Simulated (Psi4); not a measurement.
BCl, singlet, at a GFN2-xTB geometry. Base run: Psi4 with TPSS/cc-pVDZ.

The Psi4 input:
```
memory 2 GB

molecule {
0 1
B    -0.00000000   -0.00000000   -1.22002676
Cl    0.00000000    0.00000000    0.35883140
}

set {
  basis cc-pvdz
}

energy('tpss')
print_variables()
```

The base run was repeated with changes; each row names its change, and settings that it needs were set with it.

```tsv
change	ΔE vs base (kcal/mol)	<S^2>	SCF cycles	dipole (D)
base	0.000	0.000	7	2.57
charge = 2; multiplicity = 1	691.1	0.000	7	-
charge = 1; multiplicity = 4	362.6	3.754	8	-
reference = unrestricted	0.000	0.000	7	2.57
charge = -1; multiplicity = 2	26.70	0.755	9	-
charge = 1; multiplicity = 2	216.7	0.757	8	-
charge = 0; multiplicity = 5	207.5	6.004	8	3.97
charge = 0; multiplicity = 3	51.07	2.005	8	0.58
```

Open shells are given as the SCF converged; they aren't shown to be the lowest states, and a large step between rows can be another state.

All states are at the same geometry, so the differences are vertical. Another spin state of an ion may lie lower. Anions depend strongly on diffuse functions, and one that lies above the neutral species isn't bound at this level. A row whose <S^2> is well above S(S+1) is a mixture of spin states.
